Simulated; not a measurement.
C$_{5}$H$_{15}$FOSiSn (`C[O][Sn]([CH3])([F])[Si](C)(C)C`), 24 atoms. The species carries charge 0 and has multiplicity 1. Correlated methods include outer-core shells of Sn, which these sets cover unevenly. Sn: def2 effective core potential. All runs use 6 threads of an AMD EPYC 7R13 on a shared host and a share of an NVIDIA H100 80 GB. Correlated methods freeze the cores.

Problem. Give the basis size and wall time and peak host memory of each of these runs. direct RPA on PBE orbitals/def2-TZVPP energy; RKS PBE0-D4/def2-SVP energy; RKS ωB97M-V/def2-TZVPP energy and forces; RKS PBE0-D4/def2-QZVPP energy; RKS B2PLYP (frozen core)/def2-TZVPP energy; RHF-MP2/def2-QZVPP energy; RKS PBE0-D4/def2-TZVP relaxation (63 steps); RKS BHLYP-D4/def2-TZVPP energy; RHF-CCSD(T)/def2-TZVPP energy; RKS ωB97M-V/def2-QZVPP energy; RKS BLYP-D4/def2-TZVPP energy; RKS ωB97M-V/def2-SVP energy. (Best estimate.)

Solution. The calculation gave: Other jobs shared the machine, so times are rough.

```
                                level                    job  functions  wall time  peak host memory (GiB)
  RKS B2PLYP (frozen core)/def2-TZVPP                 energy        519      4.1 s                     2.8
              RKS BHLYP-D4/def2-TZVPP                 energy        519      4.2 s                     1.1
                 RKS PBE0-D4/def2-SVP                 energy        217      4.5 s                    0.88
               RKS BLYP-D4/def2-TZVPP                 energy        519      4.8 s                     1.1
                 RKS ωB97M-V/def2-SVP                 energy        217      5.5 s                       1
               RKS PBE0-D4/def2-QZVPP                 energy       1001      5.5 s                     1.6
               RKS ωB97M-V/def2-TZVPP      energy and forces        519      7.5 s                     1.4
direct RPA on PBE orbitals/def2-TZVPP                 energy        519      8.5 s                     2.9
                   RHF-MP2/def2-QZVPP                 energy       1001       10 s                     1.7
               RKS ωB97M-V/def2-QZVPP                 energy       1001       12 s                     1.8
               RHF-CCSD(T)/def2-TZVPP                 energy        519       54 s                     2.6
                RKS PBE0-D4/def2-TZVP  relaxation (63 steps)        394    2.5 min                     1.1
```
